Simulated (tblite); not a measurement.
A geometry optimisation, step by step.

Compound: C8H6O3.
Numbering: `[O:1]=[CH:2][O:3][c:4]1[cH:5][cH:6][cH:7][cH:8][cH:9][c:10]1=[O:11]` (hydrogens: H12 on C2; H13 on C5; H14 on C6; H15 on C7; H16 on C8; H17 on C9)

Computed with GFN2-xTB (tblite), gas phase: L-BFGS steps from a force-field or distance-geometry start until the largest atomic force falls under 0.01 eV/Å. 8 of its 61 geometries are shown.

Step 0: E = -878.5951 eV, largest atomic force 4.022 eV/Å
```
atom  x, y, z in Å  |  force x, y, z in eV/Å
O1      2.630   -1.090    1.058    0.512   1.909  -2.151
C2      3.015   -0.319    0.182   -0.510  -1.195   1.402
O3      2.301    0.571   -0.533   -1.039  -1.341   0.873
C4      0.905    0.419   -0.345   -0.176  -1.779  -0.423
C5      0.185    1.434    0.143    3.387   0.880  -0.406
C6     -1.126    1.480    0.422   -2.320   1.924   0.974
C7     -2.082    0.550    0.400   -2.164   2.812   1.245
C8     -2.063   -0.747    0.082   -0.952  -3.870  -0.540
C9     -1.053   -1.481   -0.405    1.745   1.018   0.075
C10     0.292   -0.918   -0.787    0.191  -0.476  -0.815
O11     0.916   -1.565   -1.619    0.270   0.147   0.358
H12     4.073   -0.232   -0.102   -0.009   0.062  -0.047
H13     0.738    2.357    0.332    0.046  -0.165  -0.038
H14    -1.457    2.459    0.777   -0.013  -0.098  -0.075
H15    -3.061    0.915    0.750    0.314  -0.112  -0.173
H16    -3.010   -1.290    0.237    0.357   0.198  -0.083
H17    -1.210   -2.531   -0.601    0.362   0.088  -0.176
```

Step 9: E = -879.3528 eV, largest atomic force 0.200 eV/Å
```
atom  x, y, z in Å  |  force x, y, z in eV/Å
O1      2.647   -1.093    1.049   -0.020   0.073  -0.166
C2      2.996   -0.356    0.178   -0.018  -0.021   0.124
O3      2.220    0.464   -0.532   -0.083   0.046   0.176
C4      0.842    0.344   -0.341   -0.046  -0.021  -0.065
C5      0.186    1.422    0.150    0.069  -0.086  -0.033
C6     -1.190    1.566    0.456    0.071   0.013   0.001
C7     -2.162    0.619    0.445    0.001  -0.052  -0.033
C8     -2.049   -0.755    0.099    0.041  -0.019  -0.066
C9     -0.991   -1.421   -0.413    0.086  -0.017  -0.036
C10     0.318   -0.945   -0.840    0.089  -0.036  -0.160
O11     1.002   -1.606   -1.607   -0.027  -0.007   0.192
H12     4.043   -0.197   -0.123   -0.015  -0.003  -0.100
H13     0.806    2.294    0.320   -0.005   0.022   0.090
H14    -1.478    2.554    0.788    0.003   0.047  -0.030
H15    -3.147    0.934    0.761   -0.049  -0.010  -0.002
H16    -2.956   -1.334    0.231    0.012   0.016   0.103
H17    -1.095   -2.479   -0.630   -0.109   0.055   0.004
```

Step 17: E = -879.3740 eV, largest atomic force 0.130 eV/Å
```
atom  x, y, z in Å  |  force x, y, z in eV/Å
O1      2.643   -1.111    1.027   -0.004   0.034  -0.090
C2      2.986   -0.353    0.173    0.002  -0.033   0.011
O3      2.208    0.493   -0.501   -0.041  -0.054  -0.007
C4      0.831    0.345   -0.350    0.004  -0.039  -0.020
C5      0.177    1.417    0.155    0.033  -0.014   0.007
C6     -1.198    1.579    0.447    0.031  -0.012  -0.016
C7     -2.166    0.627    0.434    0.012  -0.007  -0.003
C8     -2.036   -0.745    0.096    0.048  -0.053  -0.049
C9     -0.989   -1.410   -0.443    0.027  -0.012   0.032
C10     0.334   -0.957   -0.855   -0.030   0.064   0.029
O11     1.050   -1.647   -1.561   -0.017   0.057   0.116
H12     4.024   -0.195   -0.157    0.057  -0.016  -0.008
H13     0.809    2.272    0.366   -0.027   0.006   0.031
H14    -1.476    2.572    0.773   -0.047   0.028  -0.012
H15    -3.155    0.927    0.752   -0.043   0.033   0.001
H16    -2.928   -1.334    0.275   -0.005   0.001   0.017
H17    -1.120   -2.468   -0.641    0.000   0.018  -0.038
```

Step 26: E = -879.3813 eV, largest atomic force 0.057 eV/Å
```
atom  x, y, z in Å  |  force x, y, z in eV/Å
O1      2.646   -1.133    0.991    0.008   0.018  -0.040
C2      2.988   -0.364    0.147   -0.002  -0.012   0.011
O3      2.208    0.498   -0.506   -0.022   0.010   0.052
C4      0.832    0.357   -0.342    0.007  -0.036   0.029
C5      0.178    1.424    0.174    0.015  -0.019  -0.015
C6     -1.203    1.580    0.445   -0.001   0.007  -0.039
C7     -2.169    0.627    0.429    0.016   0.001   0.017
C8     -2.038   -0.748    0.100    0.027  -0.028  -0.008
C9     -0.990   -1.406   -0.443    0.024  -0.007  -0.012
C10     0.338   -0.951   -0.829    0.006   0.014   0.011
O11     1.076   -1.658   -1.496   -0.013   0.028   0.023
H12     4.027   -0.205   -0.181    0.011  -0.015  -0.037
H13     0.804    2.280    0.403   -0.018  -0.005  -0.013
H14    -1.498    2.576    0.745    0.001   0.025   0.026
H15    -3.161    0.933    0.731   -0.037   0.009  -0.002
H16    -2.926   -1.339    0.290   -0.013   0.005  -0.033
H17    -1.119   -2.459   -0.669   -0.009   0.004   0.029
```

Step 34: E = -879.3877 eV, largest atomic force 0.096 eV/Å
```
atom  x, y, z in Å  |  force x, y, z in eV/Å
O1      2.676   -1.179    0.939    0.081   0.021  -0.029
C2      3.001   -0.385    0.111   -0.036  -0.051   0.032
O3      2.208    0.526   -0.459   -0.030  -0.033   0.018
C4      0.838    0.363   -0.286    0.012  -0.022  -0.048
C5      0.164    1.434    0.193    0.062  -0.012  -0.001
C6     -1.219    1.586    0.444    0.025  -0.009   0.013
C7     -2.180    0.627    0.430    0.012   0.015  -0.062
C8     -2.042   -0.746    0.100    0.030  -0.046  -0.079
C9     -0.981   -1.403   -0.420    0.053  -0.017  -0.018
C10     0.355   -0.949   -0.773    0.031   0.011   0.002
O11     1.105   -1.652   -1.433   -0.019   0.018   0.017
H12     4.027   -0.239   -0.264   -0.023   0.000  -0.002
H13     0.783    2.297    0.404   -0.017   0.049   0.012
H14    -1.516    2.585    0.727   -0.053   0.044   0.029
H15    -3.180    0.936    0.699   -0.071   0.010   0.045
H16    -2.938   -1.337    0.242   -0.031   0.014   0.032
H17    -1.107   -2.452   -0.665   -0.025   0.008   0.037
```

Step 43: E = -879.3920 eV, largest atomic force 0.022 eV/Å
```
atom  x, y, z in Å  |  force x, y, z in eV/Å
O1      2.720   -1.215    0.917    0.015   0.014  -0.008
C2      3.011   -0.407    0.092   -0.004   0.002   0.006
O3      2.206    0.527   -0.426   -0.009   0.004   0.008
C4      0.839    0.369   -0.259    0.000  -0.008  -0.010
C5      0.158    1.446    0.203    0.007  -0.005  -0.009
C6     -1.229    1.592    0.443    0.004  -0.004   0.000
C7     -2.190    0.632    0.411    0.002   0.001  -0.006
C8     -2.046   -0.740    0.082    0.000  -0.015  -0.005
C9     -0.975   -1.403   -0.412    0.008  -0.004   0.001
C10     0.363   -0.946   -0.746    0.000   0.005  -0.001
O11     1.125   -1.647   -1.394   -0.013   0.004   0.008
H12     4.021   -0.256   -0.321    0.004  -0.003  -0.003
H13     0.766    2.319    0.409    0.005  -0.010   0.012
H14    -1.538    2.588    0.731    0.005   0.010   0.009
H15    -3.192    0.933    0.686   -0.013   0.016  -0.007
H16    -2.946   -1.327    0.218   -0.014  -0.008   0.004
H17    -1.100   -2.454   -0.643    0.003   0.001   0.003
```

Step 51: E = -879.3925 eV, largest atomic force 0.024 eV/Å
```
atom  x, y, z in Å  |  force x, y, z in eV/Å
O1      2.732   -1.214    0.915   -0.001   0.012  -0.005
C2      3.016   -0.406    0.088   -0.003   0.000  -0.002
O3      2.206    0.529   -0.423   -0.016  -0.007  -0.004
C4      0.839    0.369   -0.257   -0.005  -0.016   0.005
C5      0.158    1.444    0.207    0.007  -0.005  -0.008
C6     -1.230    1.591    0.442    0.011  -0.006   0.020
C7     -2.194    0.634    0.405    0.009   0.002  -0.008
C8     -2.051   -0.740    0.078    0.014  -0.005   0.006
C9     -0.977   -1.403   -0.408    0.006   0.006  -0.014
C10     0.362   -0.946   -0.743    0.003  -0.004   0.008
O11     1.124   -1.649   -1.388   -0.005   0.004   0.000
H12     4.021   -0.255   -0.334    0.010   0.004  -0.002
H13     0.767    2.315    0.419   -0.008  -0.002   0.010
H14    -1.536    2.587    0.736   -0.006   0.004  -0.006
H15    -3.196    0.941    0.674   -0.004  -0.006  -0.010
H16    -2.950   -1.329    0.216    0.000   0.008  -0.006
H17    -1.096   -2.456   -0.637   -0.011   0.011   0.014
```

Step 60: E = -879.3930 eV, largest atomic force 0.009 eV/Å
```
atom  x, y, z in Å  |  force x, y, z in eV/Å
O1      2.752   -1.207    0.912   -0.006   0.001  -0.002
C2      3.023   -0.401    0.078   -0.001   0.000   0.004
O3      2.203    0.528   -0.427   -0.005  -0.003   0.003
C4      0.838    0.364   -0.250   -0.002  -0.002  -0.004
C5      0.159    1.437    0.223    0.004   0.001  -0.001
C6     -1.230    1.589    0.448    0.003  -0.001  -0.002
C7     -2.198    0.638    0.394    0.002   0.002  -0.007
C8     -2.054   -0.738    0.074    0.005  -0.004   0.003
C9     -0.978   -1.405   -0.400    0.002  -0.003  -0.004
C10     0.361   -0.950   -0.736    0.001  -0.002   0.006
O11     1.122   -1.654   -1.382   -0.004   0.002   0.004
H12     4.024   -0.248   -0.355    0.001   0.007  -0.005
H13     0.768    2.305    0.443    0.005   0.000   0.002
H14    -1.535    2.587    0.738   -0.001   0.001   0.001
H15    -3.204    0.948    0.644   -0.002   0.000   0.006
H16    -2.956   -1.323    0.208   -0.002   0.003  -0.005
H17    -1.100   -2.458   -0.622    0.000  -0.002   0.000
```

Problem. Summarise the path.

Solution. The energy falls by 0.7980 eV from step 0 to step 60; nine tenths of that is first reached at step 7. It falls at every step. The largest force goes from 4.022 to 0.009 eV/Å. Among the bonds C7–C8 changes most, from 1.335 to 1.419 Å; the atoms move by 0.162 Å rms after alignment.

Problem. Follow the three bonds and two angles with the largest change from start to end.

Solution. 
```csv
step,E above end (eV),largest force (eV/Å),C7–C8 (Å),C5–C6 (Å),C4–C10 (Å),C4–C10–C9 (°),C5–C4–C10 (°)
0,0.7980,4.022,1.335,1.341,1.536,127.5,123.4
3,0.2124,0.887,1.400,1.402,1.500,125.5,127.0
5,0.1047,0.665,1.420,1.419,1.490,121.3,130.2
8,0.0471,0.352,1.422,1.419,1.486,119.8,130.5
10,0.0370,0.166,1.420,1.418,1.476,120.4,130.2
13,0.0261,0.131,1.420,1.416,1.474,119.5,130.8
16,0.0205,0.114,1.419,1.414,1.481,118.7,131.3
18,0.0178,0.113,1.420,1.415,1.481,118.9,131.4
21,0.0147,0.064,1.421,1.416,1.478,119.3,131.4
23,0.0136,0.054,1.420,1.415,1.479,119.4,131.4
26,0.0117,0.057,1.419,1.416,1.481,119.6,131.3
29,0.0103,0.066,1.421,1.417,1.479,119.7,131.3
31,0.0085,0.089,1.421,1.416,1.478,119.8,131.1
34,0.0053,0.096,1.419,1.414,1.480,119.8,131.0
37,0.0027,0.050,1.420,1.415,1.480,119.8,131.1
39,0.0018,0.060,1.421,1.416,1.479,119.9,131.1
42,0.0011,0.020,1.419,1.415,1.481,119.9,131.0
44,0.0009,0.022,1.419,1.415,1.481,119.9,131.1
47,0.0008,0.021,1.420,1.415,1.480,120.0,131.0
50,0.0007,0.021,1.420,1.415,1.481,120.0,131.0
52,0.0005,0.025,1.419,1.415,1.481,120.0,130.9
55,0.0002,0.023,1.419,1.415,1.480,120.0,130.9
57,0.0001,0.017,1.419,1.415,1.480,119.9,130.9
60,0.0000,0.009,1.419,1.415,1.480,119.9,131.0
```

The cost below is that of the whole relaxation. Hardware: one thread of an Arm Neoverse V1, shared host with 32 logical CPUs at a one-minute load of 23. Cost: 0.45 s wall.
